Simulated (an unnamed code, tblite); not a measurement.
Spin states of BC4 (the lowest doublet isomer of a short search), each relaxed with r2SCAN-D4/def2-SVP in the unnamed code. Electronic energies in the gas phase.

The xTB rows come from tblite. Correlated methods freeze 5 core orbitals. The structure comes from a short search, and lower isomers may exist.

Doublet geometry (C∞v within 0.1 Å):

```
atom    x (Å)    y (Å)    z (Å)
  B1  -1.7450   0.4069  -1.9544
  C2   1.7132  -0.3996   1.9186
  C3  -0.8370   0.1952  -0.9373
  C4   0.8629  -0.2012   0.9664
  C5   0.0060  -0.0013   0.0068
```

Quartet geometry (C∞v within 0.1 Å):

```xyz
5

B     0.329    2.431    1.050
C    -0.319   -2.354   -1.017
C     0.156    1.149    0.496
C    -0.165   -1.219   -0.527
C    -0.001   -0.007   -0.003
```

⟨S²⟩: doublet 0.86 at PBE0-D4/def2-TZVP (pure 0.75), quartet 3.88 at PBE0-D4/def2-TZVP (pure 3.75).

Run but left out: HF/STO-3G, HF/def2-TZVP, LC-ωPBE/def2-TZVP, B2PLYP/def2-TZVP, MP2/def2-TZVP (doublet: ⟨S²⟩ 1.01 to 1.73, where a pure state has 0.75); HF/def2-TZVPP, MP2/def2-TZVPP, CCSD/def2-TZVPP, CCSD(T)/def2-TZVPP (flagged by the program: large difference).

Only these spin states were relaxed.

| level | quartet − doublet (kJ/mol) | lowest of these | remarks |
| --- | --- | --- | --- |
| GFN1-xTB | 208.9 | doublet | – |
| GFN2-xTB | 203.9 | doublet | – |
| PBE-D4/def2-TZVP | 197.2 | doublet | – |
| r2SCAN-D4/def2-TZVP | 177.7 | doublet | spin-contaminated (⟨S²⟩ 0.87) (doublet), spin-contaminated (⟨S²⟩ 3.90) (quartet) |
| PBE0-D4/def2-TZVP | 184.2 | doublet | spin-contaminated (⟨S²⟩ 0.86) (doublet), spin-contaminated (⟨S²⟩ 3.88) (quartet) |
| ωB97X-V/def2-TZVP | 194.9 | doublet | spin-contaminated (⟨S²⟩ 0.89) (doublet), spin-contaminated (⟨S²⟩ 3.89) (quartet) |
| ωB97M-V/def2-TZVP | 209.0 | doublet | spin-contaminated (⟨S²⟩ 0.89) (doublet) |
| RPA@PBE/def2-TZVP | 204.7 | doublet | – |

Change of the quartet − doublet gap on mixing in exact exchange, in kJ/mol: PBE to PBE0 (25 % exact exchange) -13.0.

The xTB methods have no spin-polarisation term.

Cost: timed runs behind this (inputs of 5 atoms), on Intel Xeon Platinum 8259CL. Among them: PBE0-D4/def2-TZVP single point in the unnamed code (2 runs), 2 to 7 s each on 4 threads; wB97M-V/def2-TZVP single point in the unnamed code (2 runs), 9.5 to 21 s each on 4 threads; r2SCAN-D4/def2-SVP relaxation in the unnamed code (2 runs), 6 to 31 s each on 4 threads. The hosts were shared, and the unnamed code was a development build.
